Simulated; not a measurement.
The numbers below are computed, except where a source is named.
Q: The mean radii <r> (bohr) of the occupied orbitals of an atom or ion are listed with their occupations. Code: a radial shooting solver on a logarithmic mesh with Libxc functionals. Model: Dirac Kohn-Sham, PBE, spin-unpolarised, spherical densities, finite nucleus; Fermi nuclear charge, rms radius of each element as measured or else 0.836 A^(1/3) + 0.57 fm.

orbital  occ.      <r>
1s1/2       2  0.01106
2s1/2       2  0.04547
2p1/2       2  0.03592
2p3/2       4  0.04810
3s1/2       2   0.1195
3p1/2       2   0.1111
3p3/2       4   0.1328
3d3/2       4   0.1136
3d5/2       6   0.1197
4s1/2       2   0.2570
4p1/2       2   0.2531
4p3/2       4   0.2937
4d3/2       4   0.2861
4d5/2       6   0.2974
4f5/2       6   0.2781
4f7/2       8   0.2834
5s1/2       2   0.5163
5p1/2       2   0.5285
5p3/2       4   0.6119
5d3/2       4   0.6599
5d5/2       6   0.6872
6s1/2       2    1.114
6p1/2       2    1.220
6p3/2       4    1.485
5f5/2       6   0.8879
5f7/2       8   0.9144
7s1/2       2    2.922
6d3/2       2    2.217

Name the element and its charge. Open shells, if any, fill j = l - 1/2 first.

A: Z = 105, dubnium, charge +1: Db+ in [Rn] 5f14 6d2 7s2. The 1s radius gives Z: for a bare nucleus <r> = (2 gamma + 1)/(2Z) with gamma = sqrt(1 - (Z/c)^2), 0.01088 bohr for Z = 105, and screening makes it slightly larger (0.01106 here). The occupations add up to 104, and the charge is Z minus that.

The calculation behind this took 0.2 s of wall time on one thread (processor not recorded).
